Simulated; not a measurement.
The numbers below are computed, except where a source is named.
Species: Ce4+. Configuration: [Xe]. Code: a radial shooting solver on a logarithmic mesh with Libxc functionals. Model: scalar-relativistic Kohn-Sham, PBE, spin-polarised, spherical densities, finite nucleus; Fermi nuclear charge, rms radius 4.8771 fm.

Unscreened Slater integrals over Kohn-Sham orbitals (cm^-1). They are taken over the spin-up orbitals.

\begin{tabular}{lr}
integral & value \\ \hline
F0(5p,5p) & 120130 \\
F2(5p,5p) & 65394 \\
F0(5p,5s) & 126770 \\
G1(5p,5s) & 85892 \\
F0(5p,4d) & 148670 \\
F2(5p,4d) & 44535 \\
G1(5p,4d) & 12820 \\
G3(5p,4d) & 12567 \\
F0(5p,4p) & 150450 \\
F2(5p,4p) & 40906 \\
G0(5p,4p) & 8152.3 \\
G2(5p,4p) & 10599 \\
F0(5s,5s) & 135080 \\
F0(5s,4d) & 164110 \\
G2(5s,4d) & 18559 \\
F0(5s,4p) & 166390 \\
G1(5s,4p) & 12976 \\
F0(4d,4d) & 268200 \\
F2(4d,4d) & 136800 \\
F4(4d,4d) & 91607 \\
F0(4d,4p) & 279840 \\
F2(4d,4p) & 143800 \\
G1(4d,4p) & 182850 \\
G3(4d,4p) & 114430 \\
F0(4p,4p) & 293410 \\
F2(4p,4p) & 154190 \\
\end{tabular}

Cost: the run behind this took 0.22 s of wall time on one thread (processor not recorded).
